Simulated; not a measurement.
The numbers below are computed, except where a source is named.
The thorium ion Th+, configuration [Rn] 6d1 7s2.

Code: a radial shooting solver on a logarithmic mesh with Libxc functionals. Model: Dirac Kohn-Sham, PBE, spin-unpolarised, spherical densities, point nucleus; open shells fill j = l - 1/2 first.

Energy parts (eV):
total: -722089.75
kinetic: 875919.51
electron-nucleus: -1855048.02
Hartree: 269537.32
exchange-correlation: -12498.56

Orbitals (lengths in bohr, moments of r in powers of bohr; r(max) is where P^2 peaks):
1s1/2: occ. 2; eigenvalue (eV) -109824.2; r(max) 0.008434; <r^4> 2.195e-07; <r^2> 0.0002780
2s1/2: occ. 2; eigenvalue (eV) -20347.77; r(max) 0.05016; <r^4> 0.00003014; <r^2> 0.004113
2p1/2: occ. 2; eigenvalue (eV) -19601.97; r(max) 0.03601; <r^4> 0.00001738; <r^2> 0.002849
2p3/2: occ. 4; eigenvalue (eV) -16167.09; r(max) 0.04469; <r^4> 0.00003171; <r^2> 0.004017
3s1/2: occ. 2; eigenvalue (eV) -5103.920; r(max) 0.1414; <r^4> 0.001075; <r^2> 0.02660
3p1/2: occ. 2; eigenvalue (eV) -4766.309; r(max) 0.1311; <r^4> 0.0009162; <r^2> 0.02397
3p3/2: occ. 4; eigenvalue (eV) -3979.541; r(max) 0.1484; <r^4> 0.001421; <r^2> 0.03013
3d3/2: occ. 4; eigenvalue (eV) -3442.684; r(max) 0.1144; <r^4> 0.0009057; <r^2> 0.02268
3d5/2: occ. 6; eigenvalue (eV) -3281.344; r(max) 0.1190; <r^4> 0.001028; <r^2> 0.02432
4s1/2: occ. 2; eigenvalue (eV) -1288.465; r(max) 0.3154; <r^4> 0.02212; <r^2> 0.1241
4p1/2: occ. 2; eigenvalue (eV) -1137.624; r(max) 0.3116; <r^4> 0.02270; <r^2> 0.1243
4p3/2: occ. 4; eigenvalue (eV) -934.8608; r(max) 0.3455; <r^4> 0.03397; <r^2> 0.1525
4d3/2: occ. 4; eigenvalue (eV) -693.9495; r(max) 0.3337; <r^4> 0.03627; <r^2> 0.1530
4d5/2: occ. 6; eigenvalue (eV) -656.4712; r(max) 0.3436; <r^4> 0.04061; <r^2> 0.1621
4f5/2: occ. 6; eigenvalue (eV) -340.5192; r(max) 0.2942; <r^4> 0.04570; <r^2> 0.1589
4f7/2: occ. 8; eigenvalue (eV) -330.9650; r(max) 0.2986; <r^4> 0.04832; <r^2> 0.1635
5s1/2: occ. 2; eigenvalue (eV) -289.2838; r(max) 0.6608; <r^4> 0.4168; <r^2> 0.5446
5p1/2: occ. 2; eigenvalue (eV) -231.9499; r(max) 0.6821; <r^4> 0.5091; <r^2> 0.5964
5p3/2: occ. 4; eigenvalue (eV) -185.5124; r(max) 0.7538; <r^4> 0.7681; <r^2> 0.7322
5d3/2: occ. 4; eigenvalue (eV) -101.8304; r(max) 0.8216; <r^4> 1.362; <r^2> 0.9480
5d5/2: occ. 6; eigenvalue (eV) -94.9983; r(max) 0.8455; <r^4> 1.542; <r^2> 1.008
6s1/2: occ. 2; eigenvalue (eV) -52.9253; r(max) 1.414; <r^4> 9.828; <r^2> 2.626
6p1/2: occ. 2; eigenvalue (eV) -36.3568; r(max) 1.545; <r^4> 15.84; <r^2> 3.286
6p3/2: occ. 4; eigenvalue (eV) -28.4153; r(max) 1.728; <r^4> 25.76; <r^2> 4.175
6d3/2: occ. 1; eigenvalue (eV) -9.8052; r(max) 2.305; <r^4> 133.7; <r^2> 9.001
6d5/2: occ. 0; eigenvalue (eV) -9.1776; r(max) 2.397; <r^4> 157.2; <r^2> 9.761
7s1/2: occ. 2; eigenvalue (eV) -10.0375; r(max) 3.360; <r^4> 346.8; <r^2> 15.49

The highest occupied level is 6d3/2 at -9.805 eV. Summed over all electrons, <r^2> = 89.00 bohr^2, which gives a Langevin (diamagnetic) susceptibility term of -70.5 x 10^-6 cm^3/mol.

Run time: the calculation behind this took 0.22 s of wall time on one thread (processor not recorded).
